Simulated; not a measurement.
Md+, configuration [Xe] 4f14 5d10 5f13.5 6s1.5 6p6 7s1 (fractional occupations, a model configuration).

Calculated with a radial shooting solver on a logarithmic mesh with Libxc functionals: scalar-relativistic Kohn-Sham, r2SCAN, spin-polarised, spherical densities, finite nucleus; open shells are filled with parallel spins first (spin-orbit coupling, left out, can overturn this in heavy ions); meta-GGA in the generalised Kohn-Sham scheme; Fermi nuclear charge, rms radius 5.89 fm (estimated from 0.836 A^(1/3) + 0.57 fm).

Energy parts (eV):
part                       energy
total                  -969036.10
kinetic                1190706.88
electron-nucleus      -2499938.90
Hartree                 355458.54
exchange-correlation    -15262.61

Orbitals (lengths in bohr, moments of r in powers of bohr):
| orbital | occ. | eigenvalue (eV) | <r^2> | <1/r> |
|---|---|---|---|---|
| 1s up | 1 | -146370.9 | 0.0001988 | 146.7 |
| 1s down | 1 | -146370.8 | 0.0001988 | 146.7 |
| 2s up | 1 | -28445.03 | 0.002930 | 34.68 |
| 2s down | 1 | -28445.00 | 0.002930 | 34.68 |
| 2p up | 3 | -22753.49 | 0.002774 | 27.27 |
| 2p down | 3 | -22753.46 | 0.002774 | 27.27 |
| 3s up | 1 | -7409.083 | 0.01881 | 12.66 |
| 3s down | 1 | -7408.949 | 0.01880 | 12.66 |
| 3p up | 3 | -5857.862 | 0.02104 | 10.61 |
| 3p down | 3 | -5857.719 | 0.02104 | 10.61 |
| 3d up | 5 | -4698.967 | 0.01771 | 9.710 |
| 3d down | 5 | -4698.846 | 0.01771 | 9.710 |
| 4s up | 1 | -1997.662 | 0.08510 | 5.542 |
| 4s down | 1 | -1997.536 | 0.08510 | 5.541 |
| 4p up | 3 | -1491.734 | 0.1021 | 4.747 |
| 4p down | 3 | -1491.622 | 0.1021 | 4.747 |
| 4d up | 5 | -1047.826 | 0.1104 | 4.276 |
| 4d down | 5 | -1047.695 | 0.1104 | 4.276 |
| 4f up | 7 | -602.4829 | 0.1041 | 3.932 |
| 4f down | 7 | -602.3129 | 0.1041 | 3.932 |
| 5s up | 1 | -465.3947 | 0.3482 | 2.555 |
| 5s down | 1 | -464.9931 | 0.3480 | 2.555 |
| 5p up | 3 | -303.9008 | 0.4504 | 2.167 |
| 5p down | 3 | -303.4098 | 0.4498 | 2.168 |
| 5d up | 5 | -151.1297 | 0.6069 | 1.823 |
| 5d down | 5 | -150.4880 | 0.6055 | 1.825 |
| 5f up | 7 | -12.5812 | 1.469 | 1.244 |
| 5f down | 6.5 | -11.8010 | 1.469 | 1.245 |
| 6s up | 1 | -70.4337 | 1.705 | 1.078 |
| 6s down | 0.5 | -69.3729 | 1.713 | 1.075 |
| 6p up | 3 | -33.4346 | 2.825 | 0.8183 |
| 6p down | 3 | -32.6679 | 2.817 | 0.8159 |
| 6d up | 0 | -6.2507 | 10.49 | 0.4324 |
| 7s up | 1 | -10.1499 | 13.45 | 0.3576 |
| 7s down | 0 | -8.5156 | 14.44 | 0.3551 |
| 7p up | 0 | -5.1360 | 23.21 | 0.2715 |

The highest occupied level is 7s up at -10.150 eV. The electron density at the nucleus is 1.495e+07 e/bohr^3 (large components only). The spin density at the nucleus is 2207 e/bohr^3 (1s 9, 2s 3, 3s -2, 4s 7, 5s -8, 6s 1850, 7s 349). Summed over all electrons, <r^2> = 65.93 bohr^2, which gives a Langevin (diamagnetic) susceptibility term of -52.2 x 10^-6 cm^3/mol. Spin moment in Bohr magnetons: 2.

Time and hardware: the run behind this needed 0.36 s on one thread (processor not recorded).
